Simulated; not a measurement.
The numbers below are computed, except where a source is named.
Trend from Tl+ to U+: ionisation energy by Delta-SCF between NIST ground configurations, and size. Code: a radial shooting solver on a logarithmic mesh with Libxc functionals. Model: Dirac Kohn-Sham, BLYP, spin-unpolarised, spherical densities, finite nucleus; open shells fill j = l - 1/2 first; Fermi nuclear charge, rms radius of each element as measured or else 0.836 A^(1/3) + 0.57 fm.

| species | configuration | IE (eV) | NIST (eV) | kind | outermost | <r> outermost (bohr) |
|---|---|---|---|---|---|---|
| Tl+ | [Hg] | 20.806 | 20.428 | exp. | 6s1/2 | 2.40 |
| Pb+ | [Hg] 6p1 | 14.864 | 15.032 | exp. | 6p1/2 | 2.80 |
| Bi+ | [Hg] 6p2 | 16.625 | 16.703 | exp. | 6p1/2 | 2.61 |
| Po+ | [Hg] 6p3 | 15.668 | 19 | semi-emp. | 6p3/2 | 2.76 |
| At+ | [Hg] 6p4 | 17.297 | 17.88 | semi-emp. | 6p3/2 | 2.59 |
| Rn+ | [Hg] 6p5 | 18.905 | 19.0 | theory | 6p3/2 | 2.45 |
| Fr+ | [Rn] | 20.499 | 22 | semi-emp. | 6p3/2 | 2.33 |
| Ra+ | [Rn] 7s1 | 10.189 | 10.147 | exp. | 7s1/2 | 4.30 |
| Ac+ | [Rn] 7s2 | 11.858 | 11.75 | semi-emp. | 7s1/2 | 3.95 |
| Th+ | [Rn] 6d1 7s2 | 12.016 | 12.1 | exp. | 7s1/2 | 3.74 |
| Pa+ | [Rn] 5f2 7s2 | 12.750 | 11.9 | semi-emp. | 7s1/2 | 3.77 |
| U+ | [Rn] 5f3 7s2 | 12.196 | 11.6 | exp. | 7s1/2 | 3.71 |

Reference values: NIST Atomic Spectra Database (exp. = measured, semi-emp. = semi-empirical, theory = theoretical value adopted there). Spin polarisation and multiplet splitting are left out, so open shells lie too high by an amount that depends on their filling.

Beside tabulated values, note that spin-unpolarised runs miss the spin-polarisation part of the exchange energy of open shells.

Run times: 24 timed runs behind this took 0.13 to 0.17 s of wall time each (median 0.14 s), on one thread (processor not recorded).
